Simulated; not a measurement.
A nudged elastic band was laid between two geometries of C₂H₆BN (10 atoms, charge 0, multiplicity 1).

Theory: RKS B3LYP-D4/6-31G.

```json
{
 "movable images": "7",
 "climbing image": "yes",
 "spring": "5.0 eV/Å²",
 "optimiser": "quadratic models (default)",
 "start path": "through a guess of the saddle point",
 "force threshold": "0.5 eV/Å",
 "iteration limit": "60",
 "end points": "relaxed"
}
```

Initial state:

```xyz
10
Properties=species:S:1:pos:R:3
B 0.809 1.561 -0.611
C -0.377 1.099 -0.011
N -0.807 -0.198 0.310
C 0.119 -1.297 0.102
H 1.724 2.018 -1.182
H -1.106 1.883 0.214
H -1.453 -0.289 1.080
H 1.060 -1.179 0.672
H 0.379 -1.356 -0.964
H -0.347 -2.243 0.390
```

Final state:

```xyz
10
Properties=species:S:1:pos:R:3
B 0.899 0.810 -0.411
C -0.515 1.074 -0.225
N -0.836 -0.359 0.264
C 0.688 -0.727 0.089
H 1.866 1.404 -0.770
H -1.342 1.771 -0.279
H -1.164 -0.449 1.232
H 1.088 -1.051 1.058
H -1.456 -0.917 -0.333
H 0.772 -1.556 -0.625
```

Task: What changes between the two ends?

Result: Bonds broken: C4–H9. Bonds formed: B1–C4, N3–H9.

Task: Give the energies along the band, and the barrier.

Result: The forces met the threshold. The highest image is number 4 of 0 to 8, 3.45 eV above the first end and 3.59 eV above the last; the last end lies 0.14 eV below the first. The threshold of 0.5 eV/Å is loose, so the images may lie well off the minimum-energy path. Neighbouring images differ by up to 2.0 eV, so the band resolves the path poorly. The order of the stationary point at the top wasn't checked. The orbitals stay closed-shell, which can raise the energy where a bond breaks towards radicals; this wasn't checked here. Limits of this set-up: no polarisation functions.

```json
{"image": "0", "path coordinate (Å)": "0.00", "energy (eV)": "0.00", "C4–H9 (Å)": "1.10", "B1–C4 (Å)": "3.03", "N3–H9 (Å)": "2.09"}
{"image": "1", "path coordinate (Å)": "0.59", "energy (eV)": "0.05", "C4–H9 (Å)": "1.10", "B1–C4 (Å)": "2.78", "N3–H9 (Å)": "2.08"}
{"image": "2", "path coordinate (Å)": "1.17", "energy (eV)": "0.29", "C4–H9 (Å)": "1.10", "B1–C4 (Å)": "2.50", "N3–H9 (Å)": "2.02"}
{"image": "3", "path coordinate (Å)": "1.76", "energy (eV)": "1.47", "C4–H9 (Å)": "1.10", "B1–C4 (Å)": "2.23", "N3–H9 (Å)": "1.75"}
{"image": "4", "path coordinate (Å)": "2.34", "energy (eV)": "3.45", "C4–H9 (Å)": "1.30", "B1–C4 (Å)": "2.02", "N3–H9 (Å)": "1.29"}
{"image": "5", "path coordinate (Å)": "2.87", "energy (eV)": "1.68", "C4–H9 (Å)": "1.71", "B1–C4 (Å)": "1.83", "N3–H9 (Å)": "1.04"}
{"image": "6", "path coordinate (Å)": "3.39", "energy (eV)": "0.32", "C4–H9 (Å)": "2.02", "B1–C4 (Å)": "1.68", "N3–H9 (Å)": "1.02"}
{"image": "7", "path coordinate (Å)": "3.92", "energy (eV)": "-0.06", "C4–H9 (Å)": "2.15", "B1–C4 (Å)": "1.64", "N3–H9 (Å)": "1.02"}
{"image": "8", "path coordinate (Å)": "4.44", "energy (eV)": "-0.14", "C4–H9 (Å)": "2.19", "B1–C4 (Å)": "1.63", "N3–H9 (Å)": "1.03"}
```

Task: What is the geometry of the highest image?

Result: 
```xyz
10
Properties=species:S:1:pos:R:3:forces:R:3
B 0.854 0.919 -0.501 -0.09 0.11 0.11
C -0.461 1.113 0.048 0.08 0.10 -0.24
N -0.954 -0.252 0.239 0.04 -0.15 0.05
C 0.401 -0.979 0.027 0.12 -0.08 -0.01
H 1.905 1.245 -0.919 0.00 -0.03 0.01
H -1.163 1.932 0.126 0.00 0.00 0.01
H -1.585 -0.515 0.996 -0.03 0.02 0.06
H 1.174 -0.567 0.714 -0.08 -0.02 -0.01
H -0.558 -0.830 -0.839 -0.03 0.06 0.06
H 0.387 -2.065 0.109 -0.02 -0.02 -0.05
```

The band took 10 iterations and roughly 3 core-minutes.

The run took 3.2 min on 1 thread of Intel(R) Xeon(R) Processor @ 2.70GHz (shared host), peak memory 0.12 GiB.
